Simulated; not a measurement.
Reactions of CH3BClNOS (`NB(Cl)OC=S`).

Isolated molecules relaxed with PBE0-D4/def2-TZVP; ΔE leaves out vibrations. CCSD(T)/CBS adds triple-zeta CCSD(T) − MP2 to the extrapolated MP2 energy (def2 sets, frozen cores). This one scheme is used for every species, atoms too. DFT in def2-TZVPP. Open shells (•) are unrestricted, without spin–orbit coupling. Spin–orbit coupling would lower the free atoms: a little for B, C, Cl, O, S. For Br, Ge outer-core shells are correlated without core-valence functions, so the limit isn't a true one: a few kJ/mol of doubt a bond, and 10 to 20 or more in all where bonds break to atoms. Scalar relativity is left out up to krypton. One conformer a species, not always the lowest.

```
                                                         reaction  B2PLYP (eV)  ωB97M-V (eV)  ωB97X-V (eV)
                       `NB(Cl)OC=S` + CH₃SH → `CSC=S` + `NB(O)Cl`        -0.44         -0.39         -0.36
              `NB(Cl)OC=S` + `CC(N)O` → `CC(N)(O)C=S` + `NB(O)Cl`        -0.29         -0.37         -0.34
               `NB(Cl)OC=S` → B• + C• + Cl• + 3 H• + N• + O• + S•        37.15         37.83         37.61
                `NB(Cl)OC=S` + `CC#CCF` → `NB(Cl)CF` + `CC#COC=S`         2.05          2.03          2.00
                          `NB(Cl)OC=S` + NH₃ → `NB(N)Cl` + `OC=S`         0.12          0.11          0.11
                         `NB(Cl)OC=S` + HCl → `NB(Cl)Cl` + `OC=S`         0.23          0.22          0.22
`NB(Cl)OC=S` + `[CH3][GeH2][F]` → `NB(F)Cl` + `[CH3][GeH2][O]C=S`        -0.06         -0.03         -0.03
                            `NB(Cl)OC=S` + CH₄ → `NBCl` + `COC=S`         1.90          1.93          1.87
              `NB(Cl)OC=S` + acetaldehyde → `CB(N)Cl` + `O=COC=S`         0.73          0.72          0.70
    `NB(Cl)OC=S` + `C[SiH](Cl)Br` → `NB(Cl)Br` + `C[SiH](Cl)OC=S`         0.33          0.36          0.35
```

**Question.** Give the CCSD(T)/CBS values in the same order. (An estimate is asked.)

**Answer.** The calculation gave: -0.46, -0.42, 37.37, 2.08, 0.15, 0.25, -0.04, 1.93, 0.75, 0.34 eV.

Largest T1 diagnostic: 0.018, for `O=COC=S`.

Wall-clock times of runs on species here (2 to 13 atoms): PBE0-D4/def2-TZVPP single point (26 runs), 0.2 to 4.1 s each on 2 to 4 threads, plus one NVIDIA H100 GPU for one of the runs; wB97X-V/def2-TZVPP single point (26 runs), 0.6 to 11 s each on 2 to 4 threads, plus one NVIDIA H100 GPU for one of the runs; PBE0-D4/def2-TZVP relaxation (26 runs), 0.65 to 89 s each on 2 to 4 threads, plus one NVIDIA H100 GPU for one of the runs; PBE0-D4/def2-TZVP vibrational analysis (22 runs), 1.5 s to 4.5 min each on 2 to 4 threads. They ran on various AMD EPYC, Arm Neoverse and Intel Xeon processors (where recorded). Some hosts and some GPUs were shared with other jobs. The program was a development build.
